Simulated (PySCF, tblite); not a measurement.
Isomers of C6H13OPSi, one GFN2-xTB conformer each. Single-point energies are computed at PBE0/pcSseg-1 (PySCF, gas phase, no added dispersion term), electronic only.

Question: Rank them by PBE0/pcSseg-1 energy, lowest first (kcal/mol).
A. `[CH3:1][O:2][C:3]1=[C:4]([CH3:5])[CH2:6][P:7]([SiH3:8])[CH2:9]1` with C1–O2–C3–C4 171°, C3–C4–C6–P7 17°, C4–C6–P7–Si8 76°, C6–P7–C9–C3 21°, O2–C3–C9–P7 168°
B. `[O:1]=[C:2]1[CH2:3][CH2:4][P:5]([CH2:6][SiH3:7])[CH2:8][CH2:9]1` with C4–P5–C6–Si7 -171°, O1–C2–C3–C4 -116°, C2–C3–C4–P5 -65°, C3–C4–P5–C6 161°, C4–P5–C8–C9 -60°
C. `[CH3:1][SiH2:2][P:3]1[CH2:4][CH2:5][C:6](=[O:7])[CH2:8][CH2:9]1` with C1–Si2–P3–C4 76°, Si2–P3–C4–C5 162°, P3–C4–C5–C6 -65°, C4–C5–C6–O7 -117°, C5–C6–C8–C9 -62°
D. `[CH2:1]=[C:2]([CH2:3][CH3:4])[Si@:5]1([PH2:6])[CH2:7][CH2:8][O:9]1` with C1–C2–C3–C4 115°, C1–C2–Si5–P6 -104°, C2–Si5–P6–H 25° and 118°
E. `[CH3:1][CH2:2][C:3]1=[C:4]([SiH3:5])[CH2:6][P@H:7](=[O:8])[CH2:9]1` with C1–C2–C3–C4 105°, C3–C4–C6–P7 -20°, C4–C6–P7–O8 153°, C6–P7–C9–C3 -27°, C2–C3–C9–P7 -161°
F. `[CH2:1]=[CH:2][P@:3](=[O:4])([CH2:5][SiH3:6])[CH:7]1[CH2:8][CH2:9]1` with C1–C2–P3–O4 -2°, C2–P3–C5–Si6 73°, C2–P3–C7–C8 -93°

Answer: C (0.0), B (10.4), D (11.7), E (12.3), A (29.1), F (30.0).

As drawn, the lowest has a C=O bond, which the highest lacks; the highest has a three-membered ring, a P=O bond and a C=C bond outside aromatic rings, which the lowest lacks. Neighbours under 2.5 kcal/mol apart (O=C1CCP(C[SiH3])CC1 and C=C(CC)[Si@]1(P)CCO1; C=C(CC)[Si@]1(P)CCO1 and CCC1=C([SiH3])C[P@H](=O)C1; COC1=C(C)CP([SiH3])C1 and C=C[P@](=O)(C[SiH3])C1CC1) can change places with a better method, another conformer or zero-point energy. GFN2-xTB itself gives, in the same order: 32.0, 32.1, 40.5, 0.0, 32.7, 27.6. GFN2-xTB puts CCC1=C([SiH3])C[P@H](=O)C1 lowest instead; measured from each level's own lowest isomer, the values differ by up to 32.0 kcal/mol (C[SiH2]P1CCC(=O)CC1: 32.0 against 0.0).

Question: Which frontier levels, dipoles and rotational constants go with these structures?

Answer: 
| SMILES | HOMO (eV, PBE0/pcSseg-1) | LUMO (eV) | dipole (D) | A, B, C (MHz) |
| --- | --- | --- | --- | --- |
| C[SiH2]P1CCC(=O)CC1 | -6.87 | -0.52 | 2.51 | 2612, 630.0, 573.3 |
| O=C1CCP(C[SiH3])CC1 | -6.96 | -0.52 | 2.22 | 2753, 596.2, 538.9 |
| C=C(CC)[Si@]1(P)CCO1 | -7.11 | -0.37 | 1.60 | 1349, 964.2, 739.5 |
| CCC1=C([SiH3])C[P@H](=O)C1 | -7.40 | -0.63 | 4.04 | 1592, 823.3, 580.6 |
| COC1=C(C)CP([SiH3])C1 | -5.97 | 0.32 | 1.53 | 1515, 881.6, 731.0 |
| C=C[P@](=O)(C[SiH3])C1CC1 | -7.71 | -0.55 | 3.50 | 1728, 852.7, 679.3 |

Question: What happens when harmonic zero-point energies from GFN2-xTB frequencies are added?

Answer: 
| SMILES | ZPE (kcal/mol) | electronic (kcal/mol) | with ZPE (kcal/mol) |
| --- | --- | --- | --- |
| C[SiH2]P1CCC(=O)CC1 | 108.9 | 0.0 | 0.0 |
| O=C1CCP(C[SiH3])CC1 | 107.3 | 10.4 | 8.7 |
| C=C(CC)[Si@]1(P)CCO1 | 109.7 | 11.7 | 12.5 |
| CCC1=C([SiH3])C[P@H](=O)C1 | 106.3 | 12.3 | 9.6 |
| COC1=C(C)CP([SiH3])C1 | 106.6 | 29.1 | 26.8 |
| C=C[P@](=O)(C[SiH3])C1CC1 | 105.5 | 30.0 | 26.6 |

The zero-point energies span 4.2 kcal/mol. The lowest isomer stays, but the order above it changes.

Wall times with 22 atoms in the input, where recorded: PBE0/pcSseg-1 NMR shielding in PySCF (6 runs), 44 s to 2.9 min each. They ran on one thread of Arm Neoverse V2 or Intel Xeon Platinum 8259CL (where recorded). Some hosts were shared with other jobs.
